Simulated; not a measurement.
Species: H40O24Zr4 (charge +8), charge 8, multiplicity 1, gas phase. Level: PBE-D3(BJ)/def2-SVP. The multiplicity was assumed; other spin states weren't computed. def2 core potentials replace the inner electrons of Zr. 1 Ha = 27.2114 eV.

Relaxed geometry of the parent:
```xyz
68

Zr     1.8968     1.8842    -0.1090
Zr     1.8720    -1.8544    -0.1049
Zr    -1.8358     1.8905     0.1026
Zr    -1.8633    -1.8506     0.1072
O      0.0983     2.3311     1.0771
H      0.2334     2.6708     1.9866
O     -0.0363     1.7371    -1.1395
H     -0.0911     1.3152    -2.0207
O      0.0617    -2.2938     1.0824
H      0.1334    -2.5162     2.0358
O     -0.0616    -1.7745    -1.1348
H     -0.0600    -1.6673    -2.1086
O      1.7994     0.0145     1.0380
H      1.4288     0.0138     1.9436
O      2.2653     0.0169    -1.2130
H      2.5529     0.0969    -2.1467
O     -1.7063     0.0185     1.2365
H     -1.5434     0.0758     2.2008
O     -2.3514     0.0189    -0.9510
H     -2.6277     0.0378    -1.8929
O      2.7046     2.5640     1.9962
H      2.9393     3.4924     2.2443
H      3.1918     2.0207     2.6602
O      2.0195     4.1777    -0.1398
H      1.5953     4.8592     0.4339
H      2.5764     4.7102    -0.7608
O      4.1889     1.9892    -0.2168
H      4.7591     2.5761     0.3398
H      4.8341     1.5275    -0.8034
O      2.4582     2.5641    -2.2928
H      1.8798     3.0171    -2.9515
H      3.3719     2.7766    -2.6069
O      2.6640    -2.4632     2.0237
H      2.8060    -3.4047     2.2896
H      3.1247    -1.9462     2.7261
O      4.1362    -2.1737    -0.2344
H      4.7589    -2.3315     0.5169
H      4.6865    -2.3210    -1.0419
O      2.0624    -4.1599    -0.0977
H      1.3902    -4.8579     0.0799
H      2.9011    -4.6672    -0.2416
O      2.3398    -2.5774    -2.3008
H      2.2656    -3.5365    -2.5267
H      2.7918    -2.1932    -3.0897
O     -2.4285     2.4892     2.3059
H     -1.9974     2.9837     3.0435
H     -3.3731     2.4353     2.5907
O     -4.1368     2.0979     0.2166
H     -4.6318     2.9470     0.3405
H     -4.8464     1.4216     0.1177
O     -2.1364     4.1608     0.1193
H     -2.2345     4.7578     0.9007
H     -2.3343     4.7405    -0.6565
O     -2.5625     2.5642    -2.0298
H     -2.0847     2.9798    -2.7861
H     -3.5172     2.6984    -2.2490
O     -2.4904    -2.4489     2.3039
H     -2.5927    -3.3608     2.6716
H     -2.9493    -1.8896     2.9748
O     -2.0410    -4.1521     0.1425
H     -1.7698    -4.8360     0.8005
H     -2.6247    -4.6518    -0.4803
O     -4.1639    -2.0098     0.2146
H     -4.6295    -2.5476     0.9018
H     -4.8832    -1.7768    -0.4197
O     -2.5896    -2.5972    -2.0122
H     -2.0723    -3.1042    -2.6822
H     -3.5210    -2.7088    -2.3241
```

| state (all at the geometry of the parent) | total energy (Ha) |
|---|---|
| parent, N electrons | -2011.51813 |
| N − 1 electrons | -2010.37967 |
| N + 1 electrons | -2012.36532 |

The Kohn–Sham HOMO–LUMO gap of the parent is 4.24 eV, and the atom farthest from the centroid lies 5.5 Å from it.

Question: Work out the vertical ionisation energy, the vertical electron affinity and the fundamental gap. Read what the fundamental gap exceeds the Kohn–Sham gap by as a charging energy e²/C, and give C and the radius of a conducting sphere of that capacitance.

Answer: IE = E(N − 1) − E(N) = 1.13846 Ha = 30.98 eV. EA = E(N) − E(N + 1) = 0.84719 Ha = 23.05 eV. Both are measured against an electron at rest far away. Fundamental gap IE − EA = 7.93 eV. Charging energy U = 7.93 − 4.24 = 3.69 eV. C = e²/U = 0.1602 aF·eV / 3.69 eV = 0.043 aF. A sphere has C = 4πε₀R, so R = 14.40 eV·Å / U = 3.9 Å, against 5.5 Å to the farthest nucleus. The reading is a model: it holds as far as a semilocal functional adds the electron as a classical charge, and a dielectric around the species lowers U.
